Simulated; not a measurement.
The numbers below are computed, except where a source is named.
Exchange energies: the exact (Fock) value of the Kohn-Sham orbitals and density-functional approximations, as 100 (|E| - |E exact|)/|E exact|, negative where the magnitude is too small. Species: O4+ [He] 2s2; Yb+ [Xe] 4f14 6s1; N4+ [He] 2s1; Rg [Rn] 5f14 6d10 7s1. Code: a radial shooting solver on a logarithmic mesh with Libxc functionals. Model: non-relativistic Kohn-Sham, PBE, spin-polarised, spherical densities, point nucleus. Every spin shell is full or empty, so the densities are truly spherical. Functionals are evaluated on that one density, not self-consistently.

| functional | O4+ | Yb+ | N4+ | Rg |
|---|---|---|---|---|
| exact (hartree) | -5.94578 | -275.707 | -4.66478 | -586.915 |
| LDA | -12.69 | -3.80 | -13.29 | -3.29 |
| PBE | -0.93 | -0.08 | -1.30 | -0.35 |
| revPBE | +0.27 | +0.02 | +0.01 | -0.29 |
| PW86 | +0.75 | -0.05 | +0.42 | -0.52 |
| OPTX | 0.00 | +2.00 | -0.16 | +2.24 |
| AM05 | -10.02 | -3.57 | -10.38 | -3.15 |
| B86b | -0.07 | +0.29 | -0.40 | -0.05 |
| G96 | -0.11 | +0.72 | -0.12 | +0.45 |
| EV93 | +4.54 | -0.20 | +4.34 | -0.61 |
| TPSS | +0.52 | -0.13 | +0.36 | -0.52 |
| Tao-Mo | +0.68 | -0.57 | +0.48 | -0.84 |

Timing: 4 timed runs behind this took 0.09 to 0.41 s of wall time each, on one thread (processor not recorded).
